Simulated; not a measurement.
Ideal-gas functions of CH₂F₂SSi, SMILES `F[C@H]1S[Si@@H]1F` at 298.15 K and 1 bar, from a frequency run at PBE0-D4/def2-TZVP.

Molar mass 112.18 g/mol, point group C1 (symmetry number 1), electronic degeneracy 1, moments of inertia 99.224, 207.709, 275.13 u Å². Harmonic wavenumbers (cm⁻¹, unscaled): 180, 216, 289, 361, 533, 615, 639, 770, 819, 934, 1002, 1129, 1321, 2304, 3156.

Use S(trans) = R[1.5 ln M + 2.5 ln T − 1.1517]; rotational temperatures θ = 24.2544 K / I; S(rot) = R[ln(√π/σ · √(T³/θAθBθC)) + 1.5]; for each mode x = 1.438777 ν̃/T, S = R[x/(eˣ − 1) − ln(1 − e⁻ˣ)] and H = RT x/(eˣ − 1); 1 cm⁻¹ = 0.0119627 kJ/mol; R = 8.31446 J/(mol·K).

**Question.** By hand: the entropy, in J/(mol·K).

**Answer.** Translation 167.7. Rotation: θ = 0.2444, 0.1168, 0.0882 K, giving 113.2. Vibration, mode by mode: 9.74, 8.34, 6.19, 4.68, 2.43, 1.78, 1.62, 0.98, 0.80, 0.51, 0.39, 0.23, 0.10, 0.00, 0.00, in all 37.8. Electronic 0.0. Sum 318.7 J/(mol·K).

**Question.** By hand: H − E and G − E in kJ/mol, counted from the electronic energy.

**Answer.** Zero-point energy ½ × 14268 × 0.0119627 = 85.3; thermal vibration 7.0; translation, rotation and pV give 4 RT = 9.9. H − E = 102.2 kJ/mol, and G − E = 102.2 − 298.15 × 318.7/1000 = 7.2 kJ/mol.

Vibration gives 12 % of the entropy. The sum counts one conformer and one mirror image; others add a mixing term.

Wall-clock times of runs on this molecule (7 atoms): PBE0-D4/def2-TZVP relaxation, 45 s; PBE0-D4/def2-TZVP vibrational analysis, 2.5 min. They ran on 2 threads of Arm Neoverse V1. The hosts were shared, so the times are rough. The program was a development build.
